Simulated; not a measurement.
One geometry of C3HF5 (`FC1C(F)(F)C1(F)F`), several functionals.

```yaml
crystal:
  periodic: [false, false, false]
  atoms:
    - {symbol: F, position_ang: [-0.030693, -0.581430, 1.887403]}
    - {symbol: C, position_ang: [-0.513223, -0.204899, 0.693557]}
    - {symbol: C, position_ang: [0.249432, 0.810714, -0.129711]}
    - {symbol: F, position_ang: [-0.440357, 1.732997, -0.796361]}
    - {symbol: F, position_ang: [1.388454, 1.293457, 0.346166]}
    - {symbol: C, position_ang: [0.214597, -0.620097, -0.566911]}
    - {symbol: F, position_ang: [1.324415, -1.336477, -0.457508]}
    - {symbol: F, position_ang: [-0.506497, -0.980784, -1.625576]}
    - {symbol: H, position_ang: [-1.597626, -0.159681, 0.631942]}
basis:
  gaussian: {orbitals: def2-TZVPP}
hamiltonian: {xc: pbe, dispersion: d4}
output: {forces: true, orbitals: {seedname: orbitals}}
```

```sh
$ dft run in.yaml --threads 4 --pin off --events-out ev --progress --plain --max-ram 11315MiB
```

It prints (some lines left out):

```
Functional definition: PBE
1379 factors; their error is unknown
mean field evaluation 1: about -16696.0608 eV, gradient 4.9e1 eV
mean field evaluation 2: about -16694.8980 eV, gradient 5.5e1 eV
mean field evaluation 4: about -16700.2323 eV, gradient 2.7e0 eV
mean field evaluation 8: about -16700.2003 eV, gradient 7.2e-1 eV
mean field evaluation 16: about -16700.2010 eV, gradient 3.3e-4 eV
mean field -16700.20103703 eV, -613.7210683081 hartree, gradient 5.0e-5 eV, S^2 0.000000; 0 other end points of the search recorded, 0 dependent functions left out
reference -16700.20106274 eV, -613.7210692530 hartree; 32, 32 occupied and 230, 230 virtual orbitals, 1379 factors
Total energy: -16700.37821590 eV, -613.7275795114 hartree
Atom 0 at    -0.030693    -0.581430     1.887403 Å, force     0.247594    -0.228964     0.729758 eV/Å
Atom 1 at    -0.513223    -0.204899     0.693557 Å, force    -0.352196     0.030406    -0.071648 eV/Å
Atom 2 at     0.249432     0.810714    -0.129711 Å, force    -0.083885    -0.217396    -0.023919 eV/Å
Atom 3 at    -0.440357     1.732997    -0.796361 Å, force    -0.491358     0.634211    -0.453671 eV/Å
Atom 4 at     1.388454     1.293457     0.346166 Å, force     0.778234     0.320201     0.353827 eV/Å
Atom 5 at     0.214597    -0.620097    -0.566911 Å, force    -0.074110     0.197308     0.102580 eV/Å
Atom 6 at     1.324415    -1.336477    -0.457508 Å, force     0.758201    -0.497421     0.104003 eV/Å
Atom 7 at    -0.506497    -0.980784    -1.625576 Å, force    -0.512853    -0.250070    -0.723927 eV/Å
Atom 8 at    -1.597626    -0.159681     0.631942 Å, force    -0.269627     0.011726    -0.017003 eV/Å
Dipole moment:    -0.269820    -0.000596     0.023433 e Å
```

It took 2.6 s on 4 threads of an Arm Neoverse V1 on a shared host, with 0.35 GiB of host memory at the peak.

Changing it to `hamiltonian: {xc: {name: PBE-QIDH}}` and no forces (abridged; 7.5 s):

```
Functional definition: PBE-QIDH
mean field evaluation 16: about -16680.7818 eV, gradient 4.0e-4 eV
mean field -16680.78183008 eV, -613.0074256154 hartree, gradient 3.2e-6 eV, S^2 0.000000
8 core orbitals not correlated: weight in the atoms' cores, before any rotation towards them, 1.000 or more for the frozen orbitals, at most 0.000 for the correlated occupied ones
second order -51.32070951 eV of doubles, -0.00000000 eV of singles
Total energy: -16697.88874088 eV, -613.6360929917 hartree
```

Changing it to `hamiltonian: {xc: {name: revPBE}, dispersion: d4}` and no forces (abridged; 2.2 s):

```
Functional definition: revPBE
mean field evaluation 16: about -16711.0703 eV, gradient 3.9e-5 eV
mean field -16711.07031909 eV, -614.1205070563 hartree, gradient 3.9e-5 eV, S^2 0.000000
Total energy: -16711.70279324 eV, -614.1437500525 hartree
```

The same input with `hamiltonian: {xc: {name: B2PLYP}}` and no forces (abridged; 7 s):

```
Functional definition: B2PLYP
mean field evaluation 16: about -16691.8472 eV, gradient 1.4e-4 eV
mean field -16691.84720380 eV, -613.4140705991 hartree, gradient 6.5e-6 eV, S^2 0.000000
8 core orbitals not correlated: weight in the atoms' cores, before any rotation towards them, 1.000 or more for the frozen orbitals, at most 0.000 for the correlated occupied ones
second order -54.90694739 eV of doubles, -0.00000000 eV of singles
Total energy: -16706.67220117 eV, -613.9588792040 hartree
```

Changing it to `hamiltonian: {xc: hse06, dispersion: d4}` and no forces (abridged; 3.8 s):

```
Functional definition: HSE06
mean field evaluation 16: about -16699.4886 eV, gradient 2.3e-4 eV
mean field -16699.48864709 eV, -613.6948884606 hartree, gradient 2.9e-5 eV, S^2 0.000000
Total energy: -16699.62352033 eV, -613.6998449609 hartree
```

Changing it to `hamiltonian: {xc: {name: r2SCAN0}, dispersion: d4}` and no forces (abridged; 5.5 s):

```
Functional definition: r2SCAN0
mean field evaluation 16: about -16707.0919 eV, gradient 1.5e-4 eV
mean field -16707.09193769 eV, -613.9743042363 hartree, gradient 4.1e-5 eV, S^2 0.000000
Total energy: -16707.14218210 eV, -613.9761506846 hartree
```

HSE06 is the plane-wave form, built on full-range PBE exchange.
